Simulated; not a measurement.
Abridged output of a molecular run:

```
Functional definition: HF
1362 factors; integrals over basis functions are off by at most 1.4e-3 eV
mean field evaluation 1: about -6791.8776 eV, gradient 6.3e1 eV
mean field evaluation 2: about -6791.9947 eV, gradient 6.3e1 eV
mean field evaluation 4: about -6800.6333 eV, gradient 1.1e1 eV
mean field evaluation 8: about -6800.9576 eV, gradient 9.2e-1 eV
mean field evaluation 16: about -6800.9610 eV, gradient 2.1e-6 eV
mean field -6800.96103671 eV, -249.9307082420 hartree, gradient 2.1e-6 eV, S^2 0.000000; 0 other end points of the search recorded, 0 dependent functions left out
4 core orbitals not correlated: weight in the atoms' cores, before any rotation towards them, 1.000 or more for the frozen orbitals, at most 0.000 for the correlated occupied ones
reference -6800.96103671 eV, -249.9307082420 hartree; 20, 20 occupied and 108, 108 virtual orbitals, 1362 factors
second order -26.79979552 eV of doubles, -0.00000000 eV of singles
cycle   1  -25.81316781 eV  change    9.9e-1 eV  update   2.4e-1
cycle   2  -26.93516062 eV  change    -1.1e0 eV  update   1.5e-1
cycle   3  -27.26919238 eV  change   -3.3e-1 eV  update   4.3e-2
cycle   4  -27.28565225 eV  change   -1.6e-2 eV  update   1.6e-2
cycle   5  -27.27540548 eV  change    1.0e-2 eV  update   6.0e-3
cycle   6  -27.27694552 eV  change   -1.5e-3 eV  update   2.8e-3
cycle   7  -27.27569645 eV  change    1.2e-3 eV  update   1.3e-3
cycle   8  -27.27551671 eV  change    1.8e-4 eV  update   4.3e-4
cycle   9  -27.27604539 eV  change   -5.3e-4 eV  update   1.5e-4
cycle  10  -27.27603075 eV  change    1.5e-5 eV  update   5.8e-5
cycle  11  -27.27597089 eV  change    6.0e-5 eV  update   2.3e-5
cycle  12  -27.27595742 eV  change    1.3e-5 eV  update   1.2e-5
perturbative correction -1.19372467 eV, -0.0438685725 hartree
Total energy: -6829.43071879 eV, -250.9769497613 hartree
```

Its atoms:

```xyz
14

C    -1.1757   -1.7062    0.1281
Nb    0.0829    0.0005    0.4820
C     1.9944   -0.1738   -0.4929
C    -0.8971    1.8520   -0.0152
O     0.4024    0.0709    2.1385
H    -2.0610   -1.3800   -0.4353
H    -0.6227   -2.4110   -0.5090
H    -1.5044   -2.2327    1.0247
H     2.6362   -0.9223   -0.0199
H     1.8635   -0.4372   -1.5497
H     2.5156    0.7901   -0.4422
H    -1.0608    1.9184   -1.0980
H    -0.3040    2.7151    0.3027
H    -1.8694    1.9162    0.4861
```

Problem. Which basis set was used?
A. def2-TZVPPD
B. cc-pV(T+d)Z
C. def2-SVP
D. def2-TZVPP

Solution. C. It gives 132 functions.

Problem. Write the keys of the input that set method, charge and spin (a neutral closed shell needs none for the last two).

Solution. 
```yaml
correlation: {method: ccsd_t}
```

Wall times of runs on this molecule (14 atoms): CCSD(T)/def2-SVP single point, 28 s; CCSD(T)/def2-TZVPP single point, 29 min. They ran on 4 threads of Arm Neoverse V1. The hosts were shared with other jobs. The program was a development build.
